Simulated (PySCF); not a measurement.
Field gradients from PBE0/pcSseg-1 densities (PySCF, non-relativistic) at GFN2-xTB geometries, isolated species, one conformer each; χzz is the principal value of largest magnitude, with Q(14N) = 0.02044 b. GFN2-xTB bond lengths can be off by several hundredths of an ångström, more for odd bonds, and the gradients follow them. With a basis this small, the couplings can be 20 % off.

Task: Rank these 14N sites by the size of the quadrupole coupling, smallest first.
A. N6 (nitrile nitrogen) in `[CH2:1]=[C:2]([C:3]#[C:4][C:5]#[N:6])/[CH:7]=[CH:8]/[CH2:9][CH2:10][C:11]#[N:12]`
B. N4 (pyrrole-type nitrogen) in `[F:1][c:2]1[cH:3][n:4]([CH:5]2[CH2:6][CH2:7]2)[n:8][n:9]1`
C. N2 (hydrazine nitrogen) in `[CH3:1][N:2]([SiH3:3])[N:4]1[CH2:5][CH2:6][CH2:7][CH2:8][CH2:9]1`
D. N6 (pyrrole-type nitrogen) in `[F:1][c:2]1[n:3][n:4][cH:5][n:6]1[CH:7]1[CH2:8][CH2:9]1`
E. N8 (hydrazine nitrogen) in `[CH2:1]=[CH:2][N:3]([CH2:4][CH:5]([CH3:6])[CH3:7])[NH:8][SiH3:9]`
F. N8 (pyridine-type nitrogen) in `[CH3:1][O:2][C:3](=[O:4])[c:5]1[s:6][n:7][n:8][c:9]1[C:10]([F:11])([F:12])[F:13]`

Result: B (2.654 MHz), D (3.121 MHz), A (4.662 MHz), F (5.709 MHz), E (6.231 MHz), C (6.602 MHz).

All sites together:

| nucleus | site | Vzz (au) | η | χzz (MHz) |
| --- | --- | --- | --- | --- |
| 14N | N2 (hydrazine nitrogen) in [CH3:1][N:2]([SiH3:3])[N:4]1[CH2:5][CH2:6][CH2:7][CH2:8][CH2:9]1 | -1.375 | 0.50 | -6.602 |
| 14N | N8 (hydrazine nitrogen) in [CH2:1]=[CH:2][N:3]([CH2:4][CH:5]([CH3:6])[CH3:7])[NH:8][SiH3:9] | -1.297 | 0.67 | -6.231 |
| 14N | N6 (nitrile nitrogen) in [CH2:1]=[C:2]([C:3]#[C:4][C:5]#[N:6])/[CH:7]=[CH:8]/[CH2:9][CH2:10][C:11]#[N:12] | -0.971 | 0.03 | -4.662 |
| 14N | N8 (pyridine-type nitrogen) in [CH3:1][O:2][C:3](=[O:4])[c:5]1[s:6][n:7][n:8][c:9]1[C:10]([F:11])([F:12])[F:13] | -1.189 | 0.08 | -5.709 |
| 14N | N4 (pyrrole-type nitrogen) in [F:1][c:2]1[cH:3][n:4]([CH:5]2[CH2:6][CH2:7]2)[n:8][n:9]1 | -0.553 | 0.35 | -2.654 |
| 14N | N6 (pyrrole-type nitrogen) in [F:1][c:2]1[n:3][n:4][cH:5][n:6]1[CH:7]1[CH2:8][CH2:9]1 | -0.650 | 0.25 | -3.121 |

Time and hardware: 6 timed runs behind this (PBE0/pcSseg-1 NMR shielding; inputs of 15 to 25 atoms) took 24 s to 2.9 min of wall time each (median 72 s), on one thread of Arm Neoverse V1 (where recorded). Some hosts were shared, so the times are rough.
